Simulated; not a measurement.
The numbers below are computed, except where a source is named.
Pa II, configuration [Xe] 4f14 5d10 5f2 6s1 6p6 7s2 6d1 (not the ground configuration). Level of theory: Dirac Kohn-Sham, SOGGA, spin-unpolarised, spherical densities, point nucleus; open shells fill j = l - 1/2 first (a radial shooting solver on a logarithmic mesh with Libxc functionals).

Unscreened Slater integrals over Kohn-Sham orbitals (cm^-1). Large and small components are both included. Empty in this configuration: 5f7/2.

integral,value
"F0(6d3/2,6d3/2)",72830
"F2(6d3/2,6d3/2)",38589
"F0(6d3/2,7s1/2)",60597
"G2(6d3/2,7s1/2)",21535
"F0(6d3/2,5f5/2)",88216
"F2(6d3/2,5f5/2)",32121
"G1(6d3/2,5f5/2)",21749
"G3(6d3/2,5f5/2)",15777
"F0(6d3/2,6p3/2)",84012
"F2(6d3/2,6p3/2)",40881
"G1(6d3/2,6p3/2)",46319
"G3(6d3/2,6p3/2)",28978
"F0(6d3/2,5f7/2)",87804
"F2(6d3/2,5f7/2)",32609
"G3(6d3/2,5f7/2)",16488
"G5(6d3/2,5f7/2)",12236
"F0(7s1/2,7s1/2)",54342
"F0(7s1/2,5f5/2)",67611
"G3(7s1/2,5f5/2)",5256.5
"F0(7s1/2,6p3/2)",65521
"G1(7s1/2,6p3/2)",7907.7
"F0(7s1/2,5f7/2)",67416
"G3(7s1/2,5f7/2)",5544.5
"F0(5f5/2,5f5/2)",137330
"F2(5f5/2,5f5/2)",67532
"F4(5f5/2,5f5/2)",43668
"F0(5f5/2,6p3/2)",115370
"F2(5f5/2,6p3/2)",52979
"G2(5f5/2,6p3/2)",37425
"G4(5f5/2,6p3/2)",27304
"F0(5f5/2,5f7/2)",135640
"F2(5f5/2,5f7/2)",66613
"F4(5f5/2,5f7/2)",43043
"G2(5f5/2,5f7/2)",66551
"G4(5f5/2,5f7/2)",43011
"G6(5f5/2,5f7/2)",31394
"F0(6p3/2,6p3/2)",104700
"F2(6p3/2,6p3/2)",57312
"F0(6p3/2,5f7/2)",114460
"F2(6p3/2,5f7/2)",53123
"G2(6p3/2,5f7/2)",38348
"G4(6p3/2,5f7/2)",27844
"F0(5f7/2,5f7/2)",134010
"F2(5f7/2,5f7/2)",65764
"F4(5f7/2,5f7/2)",42473
"F6(5f7/2,5f7/2)",30992

Time and hardware: the run behind this took 0.23 s of wall time on one thread (processor not recorded).
